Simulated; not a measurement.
Gas-phase electronic energies from the program, PBE0-D4/def2-TZVP geometries. CBS: MP2 limit from def2 TZ/QZ plus the TZ coupled-cluster correction, frozen cores. This one scheme is used for every species. DFT in def2-TZVPP. One conformer a species, not always the lowest.

`C[SiH2][SiH2][SiH2]F` + H₂O → `O[SiH2][SiH2]F` + `C[SiH3]`  (formal hydrolysis of the Si–Si bond)

```
        level  ΔE (eV)
      ωB97M-V    -0.74
MP2/CBS(def2)    -0.72
```

**Question.** What does CCSD(T)/CBS give? (Best estimate.)

**Answer.** Computed: -0.67 eV. The listed levels differ from it by -0.07, -0.05 eV.

Largest T1 diagnostic among the species: 0.012.

The D4 term adds +0.11 eV with B3LYP and +0.07 eV with PBE0; it sums over pairs of atoms, weighted by their polarisabilities, and B3LYP, whose exchange is more repulsive, gets the larger term. From PBE to PBE0 (25 % exact exchange), in def2-TZVPP and without D4, ΔE moves by −0.05 eV. In def2-TZVPP, CCSD(T) changes the Hartree–Fock value by +0.36 eV (the triples alone add +0.05 eV) and MP2 changes it by +0.31 eV.

B3LYP here is the variant with VWN-RPA as its local correlation; programs differ in this.

CCSD(T)/CBS has its own doubt, a few kJ/mol and more with outer-core shells, so smaller differences from it don't rank the levels.

Wall-clock times of runs on species here: PBE0-D4/def2-TZVP relaxation (4 runs), 0.8 to 36 s each. They ran on 2 to 4 threads of AMD EPYC 7R13 or Arm Neoverse V2 (where recorded), plus one NVIDIA H100 GPU for one of the runs. Some shared hosts and GPUs; development build.
